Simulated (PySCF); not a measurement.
# Nuclear quadrupole coupling in B(CNMe)F3

Species: B(CNMe)F3, C₂H₃BF₃N.
Geometry (PBE0-D3(BJ)/def2-SVP, Å), atoms numbered from 1 in this order:
```
atom  x, y, z in Å
B1     0.0324   -0.0659   -2.2097
C2     0.0146   -0.0192   -0.4529
N3     0.0039    0.0072    0.7024
C4    -0.0063    0.0486    2.1103
H5    -1.0376   -0.0600    2.4731
H6     0.4020    1.0097    2.4509
H7     0.6082   -0.7718    2.5053
F8     1.3585   -0.1564   -2.5095
F9    -0.5563    1.1105   -2.5633
F10   -0.6949   -1.1795   -2.5021
```

Field gradients from the PBE0/pcSseg-1 density (PySCF, non-relativistic), principal values in atomic units, ordered |Vxx| ≤ |Vyy| ≤ |Vzz|:

| atom | Vxx | Vyy | Vzz |
| --- | --- | --- | --- |
| B1 | -0.0749 | -0.0753 | 0.1502 |
| N3 | -0.0553 | -0.0555 | 0.1108 |

Find the asymmetry η = (Vxx − Vyy)/Vzz and the couplings χ = eQV/h (234.96 MHz × Q in barn × V in au), with Q(11B) = 0.04059 b, Q(14N) = 0.02044 b.

```json
{"atom": "B1", "environment": "boron bonded to C and 3 F", "nucleus": "11B", "η": "0.00", "χzz (MHz)": "1.432", "χxx (MHz)": "-0.714", "χyy (MHz)": "-0.718"}
{"atom": "N3", "environment": "nitrogen bonded to 2 C", "nucleus": "14N", "η": "0.00", "χzz (MHz)": "0.532", "χxx (MHz)": "-0.266", "χyy (MHz)": "-0.267"}
```

The gradient is axial or nearly so (η below 0.05) at B1 and N3. 

What is Vzz at N3 in SI units (1 au = 9.71736 × 10²¹ V/m²)?

0.1108 au = 1.077 × 10²¹ V/m².

What couplings would deuterons (Q(2H) = 0.00286 b) have in place of the hydrogens, at this geometry?

```
atom  bonded to  bond length (Å)  Vzz (au)     η  χzz (kHz)
  H5         C4            1.099    0.2820  0.08        190
  H6         C4            1.098    0.2823  0.08        190
  H7         C4            1.099    0.2822  0.08        190
```

Geometry: PBE0-D3(BJ)/def2-SVP; no solvent, vibrations or thermal averaging. With so small a basis the couplings can be 20 % off.

The run behind these numbers computed NMR shieldings as well. On one thread, Arm Neoverse V2 (aarch64) (shared host), this took 13 s of wall time (grids of density and orbitals included) and 0.66 GiB of memory at its peak.
